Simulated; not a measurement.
Born–Oppenheimer molecular dynamics of CH₅F₂NOSi (11 atoms, charge 0, multiplicity 1). It starts at the highest image of a converged band. Of that band: Neighbouring images differ by up to 3.5 eV, so the band resolves the path poorly. A vibrational analysis at the climbing image gives one clearly imaginary mode, 1557i cm⁻¹: a first-order saddle point.

The calculation used an electronic-structure code, RKS B3LYP-D4/def2-SVP.

```json
{
 "ensemble": "NVE (velocity Verlet)",
 "time step": "0.5 fs",
 "steps asked": "200",
 "starting velocities drawn for": "100 K",
 "seed": "5146"
}
```

First frame:

```xyz
11
Properties=species:S:1:pos:R:3
N -0.476 -1.518 0.908
C 0.495 -0.202 0.792
F 1.671 -0.644 1.313
O 0.670 0.011 -0.561
Si 0.042 1.432 -1.176
F -1.578 1.286 -1.225
H -0.914 -1.776 0.021
H -0.048 -2.295 1.417
H -0.704 -0.477 1.428
H 0.368 2.600 -0.331
H 0.538 1.525 -2.566
```

(1) What does the run give?

(2) What happens to the structure?

(3) How do temperature and energy run in time?

Answers

(1) The run went to its last step.

```yaml
steps_done: 200
time_covered: 100 fs
mean_temperature_over_the_second_half: 1485 K
spread_of_the_potential_energy_over_the_second_half: 51.6 meV per atom
mean_potential_energy_of_the_second_half_above_the_start: -146.8 meV per atom
```

The conserved energy stayed within 2.3 meV per atom of its start (net change 0.094 meV per atom), so there is no drift, though single steps change it by up to 23 meV in the whole system, a sign of fast motions only just resolved. The system heated up, since it started high on the potential surface and ran downhill. A run of 0.1 ps of so small a system gives no equilibrium averages. The orbitals stay closed-shell, which can raise the energy where a bond breaks towards radicals; this wasn't checked here.

(2) The step under study would form N1–H9 and break C2–H9. These pairs go: N1–H9 1.19 → 2.49 Å, C2–H9 1.38 → 1.29 Å. In the last frame they stand as before the step (other bonds may differ from the relaxed reactants and products). These pairs come and go: their bonding changes 14 times, last at 90 of 100 fs, so the outcome isn't settled. It ends as one piece, CH5F2NOSi. Pairs count as bonded within 1.25 times the sum of covalent radii (0.12 Å more for H–H). Another seed would give other details.

(3) 
```json
{"time (fs)": "0.0", "T (K)": "100", "potential energy less start (eV)": "0.000", "conserved less start (meV/atom)": "0.00"}
{"time (fs)": "5.0", "T (K)": "78", "potential energy less start (eV)": "0.026", "conserved less start (meV/atom)": "0.02"}
{"time (fs)": "10.0", "T (K)": "374", "potential energy less start (eV)": "-0.317", "conserved less start (meV/atom)": "0.19"}
{"time (fs)": "15.0", "T (K)": "2629", "potential energy less start (eV)": "-2.950", "conserved less start (meV/atom)": "-0.76"}
{"time (fs)": "20.0", "T (K)": "1105", "potential energy less start (eV)": "-1.168", "conserved less start (meV/atom)": "0.06"}
{"time (fs)": "25.0", "T (K)": "565", "potential energy less start (eV)": "-0.538", "conserved less start (meV/atom)": "0.20"}
{"time (fs)": "30.0", "T (K)": "2615", "potential energy less start (eV)": "-2.931", "conserved less start (meV/atom)": "-0.41"}
{"time (fs)": "35.0", "T (K)": "773", "potential energy less start (eV)": "-0.781", "conserved less start (meV/atom)": "0.19"}
{"time (fs)": "40.0", "T (K)": "1249", "potential energy less start (eV)": "-1.337", "conserved less start (meV/atom)": "-0.02"}
{"time (fs)": "45.0", "T (K)": "2453", "potential energy less start (eV)": "-2.760", "conserved less start (meV/atom)": "-2.03"}
{"time (fs)": "50.0", "T (K)": "900", "potential energy less start (eV)": "-0.929", "conserved less start (meV/atom)": "0.09"}
{"time (fs)": "55.0", "T (K)": "2222", "potential energy less start (eV)": "-2.484", "conserved less start (meV/atom)": "-1.43"}
{"time (fs)": "60.0", "T (K)": "1696", "potential energy less start (eV)": "-1.860", "conserved less start (meV/atom)": "-0.23"}
{"time (fs)": "65.0", "T (K)": "1073", "potential energy less start (eV)": "-1.131", "conserved less start (meV/atom)": "0.06"}
{"time (fs)": "70.0", "T (K)": "1589", "potential energy less start (eV)": "-1.730", "conserved less start (meV/atom)": "0.19"}
{"time (fs)": "75.0", "T (K)": "702", "potential energy less start (eV)": "-0.697", "conserved less start (meV/atom)": "0.29"}
{"time (fs)": "80.0", "T (K)": "2350", "potential energy less start (eV)": "-2.627", "conserved less start (meV/atom)": "-0.91"}
{"time (fs)": "85.0", "T (K)": "1309", "potential energy less start (eV)": "-1.411", "conserved less start (meV/atom)": "-0.41"}
{"time (fs)": "90.0", "T (K)": "1408", "potential energy less start (eV)": "-1.523", "conserved less start (meV/atom)": "-0.08"}
{"time (fs)": "95.0", "T (K)": "1849", "potential energy less start (eV)": "-2.039", "conserved less start (meV/atom)": "-0.33"}
{"time (fs)": "100.0", "T (K)": "787", "potential energy less start (eV)": "-0.798", "conserved less start (meV/atom)": "0.09"}
```

The run took 10 min on 2 threads of Arm Neoverse V1, with other jobs on the host, peak memory 0.26 GiB.
